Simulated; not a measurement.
Consider the cleavage of the B–Sb bond: `Cl[BH][SbH2]` + CH₃NH₂ → `CNBCl` + stibine.

Computed with an electronic-structure code on PBE0-D4/def2-TZVP structures; ΔE is electronic, products minus reactants. CCSD(T)/CBS adds triple-zeta CCSD(T) − MP2 to the extrapolated MP2 energy (def2 sets, frozen cores). def2 core potentials past Kr. For Sb outer-core shells are correlated without core-valence functions, which leaves a few kJ/mol of doubt a bond. One conformer a species, not always the lowest.

```
       species  CCSD/def2-SVP energy (Eh)
`Cl[BH][SbH2]`                 -725.40868
        CH₃NH₂                  -95.50018
       `CNBCl`                 -579.84209
      `[SbH3]`                 -241.12913
```

Question: Work out ΔE.

Answer: ΔE = (-579.84209) + (-241.12913) − (-725.40868) − (-95.50018) = -0.06236 Eh = -39.1 kcal/mol. CCSD(T)/CBS gives -33.3 kcal/mol.

Largest T1 diagnostic among the species: 0.015.

In def2-TZVPP, CCSD(T) changes the Hartree–Fock value by +1.7 kcal/mol (the triples alone add +0.3 kcal/mol) and MP2 changes it by +2.2 kcal/mol. At CCSD(T), def2-SVP lies −5.8 kcal/mol from the extrapolated value and def2-TZVPP −1.3 kcal/mol.

Wall times of runs on species here (4 to 9 atoms): CCSD(T)/def2-SVP single point (4 runs), 0.3 to 3.1 s each; PBE0-D4/def2-TZVP vibrational analysis (4 runs), 3.5 s to 2 min each. They ran on 2 threads of Arm Neoverse V2 (where recorded). Some hosts were shared with other jobs. The program was a development build.
